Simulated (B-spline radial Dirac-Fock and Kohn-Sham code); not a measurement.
## The Hg-like isoelectronic sequence (80 electrons), Z = 95 to 103

The computed values come from a radial finite-basis atomic code: multi-electron Dirac-Fock with separately optimised hole states, Breit and Lamb-shift corrections added in first order. Binding energies in eV, tabulated ground configurations. Correlation energy is missing from these numbers.

```csv
ion,configuration,1s,3p3/2,3d5/2,4d3/2,outermost level,NIST ionisation energy
Am¹⁵⁺,[Xe] 4f14 5d10 6s2,125261.8,5001.8,4187.6,1176.5,284.1 (6s),284 ± 3
Cm¹⁶⁺,[Xe] 4f14 5d10 6s2,128555.1,5173.2,4338.6,1245.4,311.2 (6s),311 ± 3
Bk¹⁷⁺,[Xe] 4f14 5d10 6s2,131910.4,5348.1,4492.7,1316.2,339.2 (6s),339 ± 3
Cf¹⁸⁺,[Xe] 4f14 5d10 6s2,135332.9,5526.5,4649.9,1389.0,368.4 (6s),368 ± 3
Es¹⁹⁺,[Xe] 4f14 5d10 6s2,138828.1,5708.4,4810.0,1463.6,398.6 (6s),398 ± 4
Fm²⁰⁺,[Xe] 4f14 5d10 6s2,142393.8,5893.8,4973.2,1540.2,429.8 (6s),430 ± 4
Md²¹⁺,[Xe] 4f14 5d10 6s2,?,?,?,?,?,?
No²²⁺,[Xe] 4f14 5d10 6s2,149757.6,6275.1,5308.5,1699.2,495.6 (6s),496 ± 4
Lr²³⁺,[Xe] 4f14 5d10 5f1 6s1,153546.5,6462.5,5472.2,1774.0,521.2 (5f),–
```

Q: Fill in the row of Md²¹⁺.

A: 1s 146037.1, 3p3/2 6082.7, 3d5/2 5139.3, 4d3/2 1618.8, outermost 462.2 (6s), NIST 462 ± 4 eV.

NIST's values are for the lowest levels; a dash marks a value that is missing or belongs to another shell. Their kind here: theoretical. Where a p, d or f shell is open in either ion the computed value averages over both j values and all terms, while the table refers to the lowest levels; that difference holds spin-orbit splitting (largest in heavy or highly charged ions), term energies where several electrons share open shells, and correlation, and it can reach 10 % or more.
